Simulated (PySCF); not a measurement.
Ga(H)(Cl)2(SH2) (Cl₂GaH₃S), SMILES S.[Cl][GaH][Cl] (of its parts, which are bonded in the computed structure), neutral, multiplicity 1.

The structure is a stationary point at r2SCAN-D4/def2-SVP. The structure was generated by enumeration; whether it is a known compound was not checked.

These are TDA-PBE/def2-SVPD (PySCF) values and carry that method's errors.

Vertical excitations. Isolated molecule, no solvent. State labels are in the subgroup Cs.

```csv
state,symmetry,energy (eV),λ (nm),f,main pairs
S1,A',5.54,224,0.001,HOMO−1→LUMO 99 %
S2,A",5.55,223,0.001,HOMO→LUMO 98 %
S3,A",5.74,216,0.002,"HOMO−1→LUMO+1 78 %, HOMO−2→LUMO 16 %"
S4,A",5.76,215,0.001,"HOMO−2→LUMO 83 %, HOMO−1→LUMO+1 15 %"
S5,A',5.78,214,0.001,HOMO−3→LUMO 98 %
S6,A',5.82,213,0.006,"HOMO→LUMO+1 75 %, HOMO→LUMO+2 14 %"
S7,A",5.97,208,0.003,"HOMO−1→LUMO+2 72 %, HOMO−3→LUMO+1 26 %"
S8,A",5.99,207,0.011,"HOMO−3→LUMO+1 70 %, HOMO−1→LUMO+2 24 %"
S9,A',6.03,205,0.008,"HOMO−2→LUMO+1 70 %, HOMO→LUMO+2 22 %"
S10,A',6.08,204,0.066,"HOMO→LUMO+2 51 %, HOMO→LUMO+1 18 %, HOMO−2→LUMO+2 17 %, HOMO−2→LUMO+1 9 %"
T1,A",5.42,229,0,HOMO→LUMO 94 %
T2,A',5.43,228,0,HOMO→LUMO+1 96 %
T3,A',5.51,225,0,HOMO−1→LUMO 100 %
T4,A",5.56,223,0,HOMO−1→LUMO+1 97 %
```
Triplets are in the Tamm–Dancoff approximation.
